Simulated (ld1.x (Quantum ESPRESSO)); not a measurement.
Pseudopotential generation for Ti (Z = 22): RRKJ, PBE, scalar-relativistic.

Ti, norm-conserving RRKJ (Kleinman–Bylander form), made with ld1.x (Quantum ESPRESSO) 7.5 (PBE, scalar-relativistic). Core [Ne] 3s2, reference 3p6 3d2 4s1.5 4p0 (charge +0.5). Waves: 4s (bound): rc 2.50 bohr; 3p (bound): rc 1.25 bohr; 3d (bound): rc 1.70 bohr. Local part: the d channel. Core correction: none. rho0 = 0.001.

All-electron outer shells of the reference configuration (PBE, scalar-relativistic, ld1.x):

```
shell  level (eV)  outermost node (bohr)  outermost maximum (bohr)
   3s      -66.09                   0.40                      0.87
   3p      -42.33                   0.37                      0.90
   3d       -7.65                      –                      0.98
   4s       -7.32                   1.24                      2.85
   4p       -3.93                   1.38                      3.57
```

Task: Is a potential produced?

Result: No. ld1.x (Quantum ESPRESSO) 7.5 stopped with "compute_chi: n is too large": the Bessel-function wave could not be built (negative determinant in compute_phi), and the routine for χ then failed on it.

Cost: the run behind this lasted 0.1 s of wall time on one thread (processor not recorded).
